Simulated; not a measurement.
# Reading a saddle point

A first-order saddle point of CH₅BF₂O, singlet, PBE0-D4/def2-TZVP, with one imaginary mode of 1427i cm⁻¹:

| atom | x (Å) | y (Å) | z (Å) |
| --- | --- | --- | --- |
| B1 | -0.7091 | 0.0537 | -0.9894 |
| H2 | 0.3603 | -0.1597 | -1.8640 |
| F3 | -1.5369 | 0.9412 | -1.5490 |
| F4 | -1.2113 | -1.1407 | -0.6310 |
| H5 | 0.7275 | 0.2671 | -0.9841 |
| O6 | 0.2077 | 0.6873 | 0.0577 |
| C7 | 0.4873 | -0.0323 | 1.2572 |
| H8 | -0.3886 | -0.0022 | 1.9055 |
| H9 | 1.3247 | 0.4605 | 1.7496 |
| H10 | 0.7385 | -1.0749 | 1.0475 |

Basis: def2-TZVPP and def2-QZVPP; cores frozen in the correlated methods. Extrapolation: Hartree–Fock as exp(−7.88 √X), correlation as X^−2.97.

Problem. Which contacts change along the imaginary mode, and what lies on either side? (Judge from chemistry; the calculation decides.)

Solution. Computed: The step is BHF₂ ([F][BH][F]) + CH₄O ([CH3][OH]) → CH₃BF₂O ([CH3][O][B]([F])[F]) + H₂, with the molecules in contact on both sides. Shortening one way: B1–O6, H2–H5; lengthening the same way: B1–H2, H5–O6.
```
 pair  one side (Å)  saddle (Å)  other side (Å)
B1–O6          1.71        1.53            1.34
H2–H5          2.44        1.04            0.75
B1–H2          1.21        1.40            2.99
H5–O6          0.96        1.24            3.10
```

Problem. Which side is lower, and how far does the saddle lie above each? (An estimate is asked for; the value comes from the calculation.)

Solution. By the calculation: The side with B1–O6, H2–H5 short is lower by 0.717 eV; the saddle lies 2.068 eV above it and 1.351 eV above the other (CCSD(T) at an estimated basis limit (MP2 extrapolated from triple and quadruple zeta, plus CCSD(T) − MP2 in triple zeta); electronic energies).

No T1 diagnostic of these runs exceeds 0.013.

The step is the kind of ligand exchange by which a precursor binds to a hydroxyl group, or is hydrolysed, in atomic layer deposition of oxides.

Labels in which every atom is bracketed show which atoms are joined, not bond orders.

For scale, one of the runs: CCSD(T)/def2-TZVPP, 225 basis functions, launched by `dft run in.yaml --threads 4 --pin off --events-out ev --progress --plain --max-ram 9574MiB`. The run took 2.5 min on 4 CPU threads of an Intel Xeon (shared host), with 4.1 GiB of host memory at its peak.
